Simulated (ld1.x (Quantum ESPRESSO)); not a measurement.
## LDA (PZ) ultrasoft dataset for Re, scalar-relativistic all-electron reference.

```
Element                 : Re
Generator               : ld1.x (Quantum ESPRESSO) 7.5
Type                    : ultrasoft
Functional              : LDA (PZ)
Relativity              : scalar-relativistic
Frozen core             : [Kr] 4d10 4f14
Valence charge          : 15
Reference configuration : 5s2 5p6 5d5 6s2 6p0
Partial waves           : 5s (bound): rcut 1.50, rcutus 1.65 bohr; 6s (bound): rcut 1.50, rcutus 1.65 bohr; 5p (bound): rcut 1.75, rcutus 2.10 bohr; 6p (bound, empty): rcut 1.75, rcutus 2.10 bohr; 5d (bound): rcut 1.40, rcutus 1.60 bohr; 5d channel at -0.05 Ry: rcut 1.40, rcutus 1.60 bohr
Local potential         : all-electron potential smoothed inside 2.10 bohr (lloc = -2)
Core correction         : a·sin(br)/r model core inside 1.10 bohr
Augmentation charge     : built from norm-conserving waves at rcut, not smoothed further
```

All-electron outer shells of the reference configuration (LDA (PZ), scalar-relativistic, ld1.x):

| shell | level (eV) | outermost node (bohr) | outermost maximum (bohr) |
| --- | --- | --- | --- |
| 4d | -255.18 | 0.21 | 0.44 |
| 5s | -85.51 | 0.52 | 0.93 |
| 5p | -47.21 | 0.56 | 1.06 |
| 4f | -42.60 | – | 0.41 |
| 6s | -6.16 | 1.24 | 2.54 |
| 5d | -5.57 | 0.62 | 1.43 |
| 6p | -1.44 | 1.48 | 3.61 |

Problem. Does the generator finish with these settings?

Solution. No. ld1.x (Quantum ESPRESSO) 7.5 stopped with "chargeps: negative rho": the pseudo-density turned negative during the self-consistent test, most likely because a state had been found with a wrong node count and its wave set to zero before. Before that it printed "Warning: n=2, l=0 expected 1 nodes, found 0".

Time and hardware: the run behind this lasted 0.62 s of wall time on one thread (processor not recorded).
